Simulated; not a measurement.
Nudged elastic band run: ClH$_{6}$PSn

The input (input.yaml):

```yaml
crystal:
  periodic: [false, false, false]
  atoms:
    - { symbol: Sn, position_ang: [0.715273, 0.16162, -0.344394] }
    - { symbol: Cl, position_ang: [1.07945, -0.284086, 1.984214] }
    - { symbol: H, position_ang: [2.286184, 0.348113, -1.000446] }
    - { symbol: H, position_ang: [-0.201702, 1.60034, -0.409452] }
    - { symbol: H, position_ang: [-0.096265, -1.209326, -0.960898] }
    - { symbol: P, position_ang: [-3.101603, -0.336418, 1.391396] }
    - { symbol: H, position_ang: [-3.698903, -1.632806, 1.42974] }
    - { symbol: H, position_ang: [-4.352554, 0.343835, 1.499269] }
    - { symbol: H, position_ang: [-2.846579, -0.303373, 2.793771] }
basis:
  gaussian: { orbitals: def2-SVPD }
hamiltonian:
  xc: b3lyp
neb:
  order_check: false
  images: 9
  f_tol: 0.05
  max_iterations: 60
  final_atoms:
    - { symbol: Sn, position_ang: [-0.39988697, 0.08078661, -0.83768227] }
    - { symbol: Cl, position_ang: [-1.13554276, 0.18167049, 4.82300638] }
    - { symbol: H, position_ang: [1.07920163, -0.76599326, -0.64509515] }
    - { symbol: H, position_ang: [-0.11948938, 1.77287182, -0.83743689] }
    - { symbol: H, position_ang: [-1.16362159, -0.39073152, -2.30171353] }
    - { symbol: P, position_ang: [-1.86036449, -0.45471776, 1.18601682] }
    - { symbol: H, position_ang: [-3.06021032, 0.09832524, 0.64755662] }
    - { symbol: H, position_ang: [-2.16634817, -1.79171743, 0.79337499] }
    - { symbol: H, position_ang: [-1.39043696, -0.04259518, 3.55517304] }
  initial_path:
    images:
      - { positions_ang: [[0.715273, 0.16162, -0.344394], [1.07945, -0.284086, 1.984214], [2.286184, 0.348113, -1.000446], [-0.201702, 1.60034, -0.409452], [-0.096265, -1.209326, -0.960898], [-3.101603, -0.336418, 1.391396], [-3.698903, -1.632806, 1.42974], [-4.352554, 0.343835, 1.499269], [-2.846579, -0.303373, 2.793771]] }
      - { positions_ang: [[0.57017716, 0.13772253, -0.27677963], [0.86498284, -0.22106762, 2.13809142], [2.15413524, 0.29876294, -0.91951028], [-0.33776734, 1.56726944, -0.44249193], [-0.23373986, -1.24803723, -0.88606041], [-3.00574646, -0.27957358, 1.28911971], [-3.63164467, -1.49830332, 1.1593274], [-4.01180479, 0.17788426, 1.64578917], [-2.58529113, -0.24675842, 2.67571455]] }
      - { positions_ang: [[0.42508132, 0.11382506, -0.20916526], [0.65051567, -0.15804923, 2.29196883], [2.02208649, 0.24941289, -0.83857455], [-0.47383267, 1.53419887, -0.47553186], [-0.37121472, -1.28674845, -0.81122283], [-2.90988992, -0.22272916, 1.18684342], [-3.56438633, -1.36380064, 0.8889148], [-3.67105558, 0.01193352, 1.79230934], [-2.32400325, -0.19014385, 2.55765809]] }
      - { positions_ang: [[0.27998548, 0.08992759, -0.14155088], [0.43604851, -0.09503085, 2.44584625], [1.89003773, 0.20006283, -0.75763883], [-0.60989801, 1.50112831, -0.50857179], [-0.50868958, -1.32545968, -0.73638524], [-2.81403338, -0.16588474, 1.08456713], [-3.497128, -1.22929795, 0.6185022], [-3.33030637, -0.15401722, 1.93882952], [-2.06271538, -0.13352927, 2.43960164]] }
      - { positions_ang: [[0.13488965, 0.06603012, -0.07393651], [0.22158134, -0.03201247, 2.59972367], [1.75798898, 0.15071277, -0.67670311], [-0.74596334, 1.46805775, -0.54161171], [-0.64616445, -1.36417091, -0.66154766], [-2.71817684, -0.10904032, 0.98229084], [-3.42986967, -1.09479527, 0.3480896], [-2.98955717, -0.31996797, 2.08534969], [-1.8014275, -0.0769147, 2.32154519]] }
      - { positions_ang: [[-0.01020619, 0.04213264, -0.00632214], [0.00711418, 0.03100592, 2.75360109], [1.62594022, 0.10136271, -0.59576739], [-0.88202868, 1.43498719, -0.57465164], [-0.78363931, -1.40288214, -0.58671007], [-2.6223203, -0.0521959, 0.88001455], [-3.36261134, -0.96029259, 0.07767701], [-2.64880796, -0.48591871, 2.23186986], [-1.54013963, -0.02030012, 2.20348873]] }
      - { positions_ang: [[-0.08814235, 0.04986344, -0.17259416], [-0.22141721, 0.06113883, 3.16748214], [1.51659251, -0.07210848, -0.60563294], [-0.72952082, 1.50256411, -0.62720869], [-0.85963577, -1.20045201, -0.92971076], [-2.46992914, -0.13270028, 0.94121501], [-3.30213113, -0.74856902, 0.19165293], [-2.552316, -0.74707845, 1.94417089], [-1.51019909, -0.02475914, 2.47382559]] }
      - { positions_ang: [[-0.1660785, 0.05759423, -0.33886619], [-0.4499486, 0.09127174, 3.5813632], [1.40724479, -0.24557968, -0.61549849], [-0.57701296, 1.57014104, -0.67976574], [-0.93563222, -0.99802189, -1.27271146], [-2.31753798, -0.21320465, 1.00241546], [-3.24165093, -0.53684546, 0.30562885], [-2.45582404, -1.0082382, 1.65647191], [-1.48025856, -0.02921815, 2.74416245]] }
      - { positions_ang: [[-0.24401466, 0.06532502, -0.50513822], [-0.67847998, 0.12140466, 3.99524426], [1.29789707, -0.41905087, -0.62536405], [-0.4245051, 1.63771797, -0.73232279], [-1.01162868, -0.79559177, -1.61571215], [-2.16514681, -0.29370902, 1.06361591], [-3.18117073, -0.32512189, 0.41960478], [-2.35933208, -1.26939794, 1.36877294], [-1.45031803, -0.03367716, 3.01449931]] }
      - { positions_ang: [[-0.32195081, 0.07305582, -0.67141024], [-0.90701137, 0.15153757, 4.40912532], [1.18854935, -0.59252207, -0.6352296], [-0.27199724, 1.70529489, -0.78487984], [-1.08762514, -0.59316165, -1.95871284], [-2.01275565, -0.37421339, 1.12481637], [-3.12069052, -0.11339832, 0.5335807], [-2.26284012, -1.53055769, 1.08107397], [-1.42037749, -0.03813617, 3.28483617]] }
      - { positions_ang: [[-0.39988697, 0.08078661, -0.83768227], [-1.13554276, 0.18167049, 4.82300638], [1.07920163, -0.76599326, -0.64509515], [-0.11948938, 1.77287182, -0.83743689], [-1.16362159, -0.39073152, -2.30171353], [-1.86036449, -0.45471776, 1.18601682], [-3.06021032, 0.09832524, 0.64755662], [-2.16634817, -1.79171743, 0.79337499], [-1.39043696, -0.04259518, 3.55517304]] }
```

Command:

```bash
$ dft run input.yaml --threads 4 --pin off --max-ram 5120MiB --backend cpu --events-out ev --progress --plain --runs-dir out
```

Output, in part (warnings, iteration lines, the closing report on the highest movable image, with atoms numbered from 0):

```
NEB end point (image 0): max|allowed force component| = 1.768e-2 eV/Å (the criterion of neb.relax_end_points is 1.000e-2)
NEB end point (image 10): max|allowed force component| = 2.364e-3 eV/Å (the criterion of neb.relax_end_points is 1.000e-2)
NEB iter   1: max|band force component| = 2.215e1 eV/Å  barrier→ = 6.6041 eV  barrier← = 6.1612 eV  Δτ_max = 0.2000 Å  (275 SCF iters)
NEB iter   2: max|band force component| = 8.197e0 eV/Å  barrier→ = 3.2960 eV  barrier← = 2.8532 eV  Δτ_max = 0.2000 Å  (257 SCF iters)
NEB iter   3: max|band force component| = 4.680e0 eV/Å  barrier→ = 2.6857 eV  barrier← = 2.2428 eV  Δτ_max = 0.2000 Å  (252 SCF iters)
NEB iter   4: max|band force component| = 2.131e0 eV/Å  barrier→ = 2.2622 eV  barrier← = 1.8193 eV  Δτ_max = 0.2000 Å  (247 SCF iters)
NEB iter   5: max|band force component| = 8.188e-1 eV/Å  barrier→ = 2.1496 eV  barrier← = 1.7067 eV  Δτ_max = 0.2000 Å  (240 SCF iters)
NEB iter   6: max|band force component| = 1.010e0 eV/Å  barrier→ = 1.9027 eV  barrier← = 1.4598 eV  Δτ_max = 0.1012 Å  (242 SCF iters)
NEB iter   7: max|band force component| = 7.964e-1 eV/Å  barrier→ = 1.8462 eV  barrier← = 1.4033 eV  Δτ_max = 0.1009 Å  (241 SCF iters)
NEB iter   8: max|band force component| = 7.240e-1 eV/Å  barrier→ = 1.7640 eV  barrier← = 1.3211 eV  CI = image 5  Δτ_max = 0.1008 Å  (229 SCF iters)
NEB iter   9: max|band force component| = 5.769e-1 eV/Å  barrier→ = 1.8075 eV  barrier← = 1.3646 eV  CI = image 5  Δτ_max = 0.1995 Å  (229 SCF iters)
NEB iter  10: max|band force component| = 1.059e0 eV/Å  barrier→ = 1.7754 eV  barrier← = 1.3326 eV  CI = image 5  Δτ_max = 0.1996 Å  (232 SCF iters)
NEB iter  11: max|band force component| = 1.288e0 eV/Å  barrier→ = 1.7099 eV  barrier← = 1.2670 eV  CI = image 5  Δτ_max = 0.1994 Å  (234 SCF iters)
NEB iter  12: max|band force component| = 1.362e0 eV/Å  barrier→ = 1.6416 eV  barrier← = 1.1988 eV  CI = image 5  Δτ_max = 0.1985 Å  (235 SCF iters)
NEB iter  13: max|band force component| = 1.404e0 eV/Å  barrier→ = 1.5783 eV  barrier← = 1.1355 eV  CI = image 5  Δτ_max = 0.1984 Å  (232 SCF iters)
NEB iter  14: max|band force component| = 1.397e0 eV/Å  barrier→ = 1.5217 eV  barrier← = 1.0788 eV  CI = image 5  Δτ_max = 0.1972 Å  (235 SCF iters)
NEB iter  15: max|band force component| = 1.364e0 eV/Å  barrier→ = 1.6042 eV  barrier← = 1.1614 eV  CI = image 5  Δτ_max = 0.2000 Å  (234 SCF iters)
NEB iter  16: max|band force component| = 1.059e0 eV/Å  barrier→ = 1.9423 eV  barrier← = 1.4994 eV  CI = image 5  Δτ_max = 0.2000 Å  (235 SCF iters)
NEB iter  17: max|band force component| = 7.442e-1 eV/Å  barrier→ = 2.2288 eV  barrier← = 1.7860 eV  CI = image 5  Δτ_max = 0.1998 Å  (235 SCF iters)
NEB iter  18: max|band force component| = 7.478e-1 eV/Å  barrier→ = 2.1481 eV  barrier← = 1.7052 eV  CI = image 5  Δτ_max = 0.1008 Å  (233 SCF iters)
NEB iter  19: max|band force component| = 7.453e-1 eV/Å  barrier→ = 2.1358 eV  barrier← = 1.6929 eV  CI = image 5  Δτ_max = 0.0757 Å  (227 SCF iters)
NEB iter  20: max|band force component| = 5.090e-1 eV/Å  barrier→ = 2.1209 eV  barrier← = 1.6780 eV  CI = image 5  Δτ_max = 0.0997 Å  (223 SCF iters)
NEB iter  21: max|band force component| = 5.127e-1 eV/Å  barrier→ = 2.0761 eV  barrier← = 1.6332 eV  CI = image 5  Δτ_max = 0.1005 Å  (226 SCF iters)
NEB iter  22: max|band force component| = 4.786e-1 eV/Å  barrier→ = 2.0751 eV  barrier← = 1.6322 eV  CI = image 5  Δτ_max = 0.1725 Å  (232 SCF iters)
NEB iter  23: max|band force component| = 6.259e-1 eV/Å  barrier→ = 2.0036 eV  barrier← = 1.5608 eV  CI = image 5  Δτ_max = 0.1925 Å  (234 SCF iters)
NEB iter  24: max|band force component| = 8.345e-1 eV/Å  barrier→ = 1.9224 eV  barrier← = 1.4795 eV  CI = image 5  Δτ_max = 0.1930 Å  (234 SCF iters)
NEB iter  25: max|band force component| = 1.413e0 eV/Å  barrier→ = 1.7895 eV  barrier← = 1.3466 eV  CI = image 6  Δτ_max = 0.1986 Å  (235 SCF iters)
NEB iter  26: max|band force component| = 1.661e0 eV/Å  barrier→ = 1.7279 eV  barrier← = 1.2851 eV  CI = image 6  Δτ_max = 0.1006 Å  (224 SCF iters)
NEB iter  27: max|band force component| = 1.433e0 eV/Å  barrier→ = 1.6289 eV  barrier← = 1.1860 eV  CI = image 6  Δτ_max = 0.2000 Å  (224 SCF iters)
NEB iter  28: max|band force component| = 6.431e-1 eV/Å  barrier→ = 1.5271 eV  barrier← = 1.0842 eV  CI = image 6  Δτ_max = 0.1826 Å  (236 SCF iters)
NEB iter  29: max|band force component| = 6.581e-1 eV/Å  barrier→ = 1.4396 eV  barrier← = 0.9967 eV  CI = image 6  Δτ_max = 0.0918 Å  (226 SCF iters)
NEB iter  30: max|band force component| = 4.184e-1 eV/Å  barrier→ = 1.3945 eV  barrier← = 0.9517 eV  CI = image 6  Δτ_max = 0.1862 Å  (224 SCF iters)
NEB iter  31: max|band force component| = 2.249e-1 eV/Å  barrier→ = 1.3538 eV  barrier← = 0.9109 eV  CI = image 6  Δτ_max = 0.1835 Å  (233 SCF iters)
NEB iter  32: max|band force component| = 3.491e-1 eV/Å  barrier→ = 1.3359 eV  barrier← = 0.8930 eV  CI = image 6  Δτ_max = 0.0911 Å  (230 SCF iters)
NEB iter  33: max|band force component| = 3.085e-1 eV/Å  barrier→ = 1.3276 eV  barrier← = 0.8847 eV  CI = image 6  Δτ_max = 0.0910 Å  (219 SCF iters)
NEB iter  34: max|band force component| = 2.193e-1 eV/Å  barrier→ = 1.3234 eV  barrier← = 0.8805 eV  CI = image 6  Δτ_max = 0.0911 Å  (223 SCF iters)
NEB iter  35: max|band force component| = 1.887e-1 eV/Å  barrier→ = 1.3233 eV  barrier← = 0.8804 eV  CI = image 6  Δτ_max = 0.0795 Å  (221 SCF iters)
NEB iter  36: max|band force component| = 1.060e-1 eV/Å  barrier→ = 1.3226 eV  barrier← = 0.8797 eV  CI = image 6  Δτ_max = 0.0383 Å  (220 SCF iters)
NEB iter  37: max|band force component| = 8.875e-2 eV/Å  barrier→ = 1.3216 eV  barrier← = 0.8787 eV  CI = image 6  Δτ_max = 0.0544 Å  (218 SCF iters)
NEB iter  38: max|band force component| = 5.576e-2 eV/Å  barrier→ = 1.3211 eV  barrier← = 0.8782 eV  CI = image 6  Δτ_max = 0.0348 Å  (220 SCF iters)
NEB iter  39: max|band force component| = 7.263e-2 eV/Å  barrier→ = 1.3203 eV  barrier← = 0.8774 eV  CI = image 6  Δτ_max = 0.0174 Å  (220 SCF iters)
NEB iter  40: max|band force component| = 6.134e-2 eV/Å  barrier→ = 1.3196 eV  barrier← = 0.8767 eV  CI = image 6  Δτ_max = 0.0174 Å  (224 SCF iters)
NEB iter  41: max|band force component| = 4.284e-2 eV/Å  barrier→ = 1.3189 eV  barrier← = 0.8760 eV  CI = image 6  Δτ_max = 0.0000 Å  (450 SCF iters)
Total energy: -27735.94059490 eV, -1019.2770167667 hartree
Atom 0 at    -0.239841    -0.078730    -0.303686 Å, force     0.010263    -0.012649     0.009305 eV/Å
Atom 1 at     0.004321     1.068230     2.692118 Å, force     0.008291    -0.008848     0.000440 eV/Å
Atom 2 at     1.058850    -0.974390     0.325447 Å, force    -0.006174     0.005717    -0.006960 eV/Å
Atom 3 at    -0.119523     1.593197    -0.571731 Å, force    -0.000180     0.004569    -0.000072 eV/Å
Atom 4 at    -0.816583    -0.848855    -1.747654 Å, force    -0.001163     0.001855    -0.000222 eV/Å
Atom 5 at    -2.285191    -0.457401     1.251151 Å, force    -0.019207    -0.005263    -0.042904 eV/Å
Atom 6 at    -3.568463    -0.163415     0.719900 Å, force    -0.010454    -0.018744    -0.009939 eV/Å
Atom 7 at    -2.440860    -1.810894     1.636251 Å, force     0.009562     0.022692     0.012659 eV/Å
Atom 8 at    -1.809408     0.360156     2.381404 Å, force     0.009062     0.010671     0.037693 eV/Å
Dipole moment:    -0.843013    -0.699786    -0.924348 e Å
```

The run converged. A vibrational analysis at the climbing image gives 2 clearly imaginary modes (427i, 82i cm⁻¹): a point of higher order, so a lower path passes nearby. The orbitals stay closed-shell, which can raise the energy where a bond breaks towards radicals; this wasn't checked here.

Final band (atoms are numbered from 1 in the order of the input):

```csv
image,path coordinate (Å),energy (eV),Sn1–Cl2 (Å),P6–H9 (Å),Sn1–P6 (Å)
0,0.00,0.00,2.40,1.43,4.22
1,1.69,0.03,2.40,1.43,4.85
2,3.38,0.04,2.40,1.43,5.38
3,5.07,0.04,2.40,1.43,5.09
4,6.76,0.05,2.40,1.43,4.82
5,8.45,0.58,2.48,1.41,3.21
6,10.14,1.32,3.22,1.47,2.60
7,11.05,0.64,3.69,2.08,2.57
8,11.97,0.48,4.51,2.42,2.55
9,12.89,0.45,5.17,2.45,2.55
10,13.80,0.44,5.71,2.45,2.55
```

The run took 11 min on 4 threads of Arm Neoverse V2, with other jobs on the host, peak memory 0.35 GiB.
